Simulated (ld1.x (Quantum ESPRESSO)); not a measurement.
**PBE RRKJ dataset for Pu, scalar-relativistic all-electron reference.**

| Property | Result |
| --- | --- |
| Element | plutonium |
| Generator | ld1.x (Quantum ESPRESSO) 7.5 |
| Type | norm-conserving RRKJ (Kleinman–Bylander form) |
| Functional | PBE |
| Relativity | scalar-relativistic |
| Frozen core | [Xe] 4f14 5d10 |
| Valence charge | 16 |
| Reference configuration | 5f6 6s2 6p6 6d0 7s2 7p0 |
| Partial waves | 6s (bound): rc 2.20 bohr; 6p (bound): rc 2.75 bohr; 5f (bound): rc 1.65 bohr; 6d (bound, empty): rc 4.20 bohr |
| Local potential | the d channel |
| Core correction | Bessel-smoothed model core, default radius (core density twice the valence density) |
| rho0 | 0.005 |

Occupied shells without a wave of their own: 7s. They enter only through the test configuration that unscreens the potential, and ld1.x also counts them in the model core charge.

Q: Estimate the cutoffs (Ry, on a coarse ladder) from which the occupation-weighted sum of valence levels, in a spherical-Bessel basis at the reference potential, stays within 10 and 1 mRy of its value at 400 Ry.

A: 80 Ry and 100 Ry.

Q: Does the potential have ghost states?

A: No extra level below or beside the all-electron valence levels (s, p, f, d tested).

Q: Which valence shell sets the plane-wave cutoff?

A: 5f: its level needs 80 Ry to come within 1 mRy, against 30 Ry for 6s.

No test is counted, since the test run did not reproduce the reference configuration.

ld1.x takes every shell without a wave as core, so the model core holds the 7s electrons as well and exchange and correlation see them twice. This cancels in the reference configuration, but the file is broken for other ones, and its errors say nothing about a proper core correction.

The calculation behind this took 10 s on one thread (processor not recorded).
